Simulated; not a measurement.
`C[SiH]1[SiH2]CS1` → `SC1[SiH2]C[SiH2]1`  (isomerisation)

Calculated with an electronic-structure code (gas phase, PBE0-D4/def2-TZVP geometries, no zero-point term in ΔE). CCSD(T)/CBS is the MP2 limit (def2-TZVPP, def2-QZVPP) plus CCSD(T) − MP2 in def2-TZVPP, frozen cores. Functionals use def2-TZVPP. Each species was taken in one conformer, which may not be the lowest.

**Question.** Is it downhill or uphill in electronic energy at CCSD(T)/CBS, and by how much? (Best estimate.)

**Answer.** Computed: Uphill: ΔE = +19.0 kcal/mol.

**Question.** What do these levels give: revPBE-D4, BLYP-D4, PBE-QIDH, r2SCAN, RPA@PBE/def2-TZVPP, CCSD/def2-TZVPP? (An estimate is asked.)

**Answer.** The calculation gave: revPBE-D4 21.4, BLYP-D4 20.1, PBE-QIDH 19.8, r2SCAN 20.4, RPA@PBE/def2-TZVPP 18.0, CCSD/def2-TZVPP 18.3 kcal/mol.

Largest T1 diagnostic among the species: 0.012.

At CCSD(T), def2-SVP lies −1.1 kcal/mol from the extrapolated value and def2-TZVPP −0.3 kcal/mol. From PBE to PBE0 (25 % exact exchange), in def2-TZVPP and without D4, ΔE moves by −0.8 kcal/mol.

Wall-clock times of runs on species here (13 atoms): BLYP-D4/def2-TZVPP single point (2 runs), 2.3 to 2.8 s each; PBE0-D4/def2-TZVP vibrational analysis (2 runs), 2.7 to 3.8 min each. They ran on 4 threads of Intel Xeon 6975P-C or virtual AMD Turin. The hosts were shared with other jobs. The program was a development build.
